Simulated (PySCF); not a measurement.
Rf⁸³⁺ (rutherfordium, charge +83) across methods

[Ar] 3d3, high-spin 4F determinant. All numbers are calculated (PySCF 2.14, the non-relativistic Hamiltonian (point nucleus), in an even-tempered Gaussian basis (16 s from 31 bohr⁻², ratio 2.5; 10 p from 40 bohr⁻², ratio 2.5; 7 d from 40 bohr⁻², ratio 2.5; 4 f from 140 bohr⁻², ratio 2.7; 3 g from 220 bohr⁻², ratio 2.7)).

```csv
method,E (hartree),mean ε 3p α (eV),mean ε 3p β (eV),mean ε 3d α (eV),Σ⟨r²⟩ (bohr²),⟨S²⟩
PBE0,-25927.03,-11954.0,-11922.3,-11550.5,0.2423,3.750
r2SCAN,-25927.77,-11937.8,-11908.5,-11535.3,0.2423,3.750
B97-3,-25926.60,-11956.3,-11924.1,-11552.8,0.2423,3.750
UHF,-25926.67029,-12037.6,-11983.9,-11629.9,0.2423,3.750
LDA,-25914.42,-11922.6,-11897.8,-11519.9,0.2424,3.750
PBE,-25926.79,-11925.4,-11900.9,-11523.5,0.2423,3.750
```

(1) Estimate the same row for BLYP.

A non-relativistic calculation at this Z misses sizeable relativistic shifts. Spin-orbit coupling is strong in this species (close to jj coupling), so the high-spin LS determinant is a model state, not a physical level.

## Answers

(1) E (hartree) = -25928.25; mean ε 3p α (eV) = -11925.6; mean ε 3p β (eV) = -11901.0; mean ε 3d α (eV) = -11524.2; Σ⟨r²⟩ (bohr²) = 0.2423; ⟨S²⟩ = 3.750.
